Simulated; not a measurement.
Species: As III. Configuration: [Ar] 3d10 4s2 4p1 (the NIST ground configuration).

All-electron calculation, scalar-relativistic Kohn-Sham, BLYP, spin-unpolarised, spherical densities, point nucleus. Program: a radial shooting solver on a logarithmic mesh with Libxc functionals.

Energy parts (hartree):
| part | energy |
|---|---|
| total | -2260.23297 |
| kinetic | 2303.91388 |
| electron-nucleus | -5423.67645 |
| Hartree | 942.99581 |
| exchange-correlation | -83.46620 |

Orbitals (lengths in bohr, moments of r in powers of bohr):
orbital,occ.,eigenvalue (hartree),<r^2>
1s,2,-431.5897,0.002786
2s,2,-55.43424,0.04849
2p,6,-48.71577,0.03845
3s,2,-7.76558,0.4126
3p,6,-5.68832,0.4476
3d,10,-2.27140,0.5758
4s,2,-1.22890,3.713
4p,1,-0.83245,5.304
5s,0,-0.39842,21.08
4d,0,-0.36859,13.77

The highest occupied level is 4p at -22.652 eV. The density falls to 0.001 e/bohr^3 at r = 3.57 bohr. Summed over all electrons, <r^2> = 22.33 bohr^2, which gives a Langevin (diamagnetic) susceptibility term of -17.7 x 10^-6 cm^3/mol.

The calculation behind this needed 0.1 s on one thread (processor not recorded).
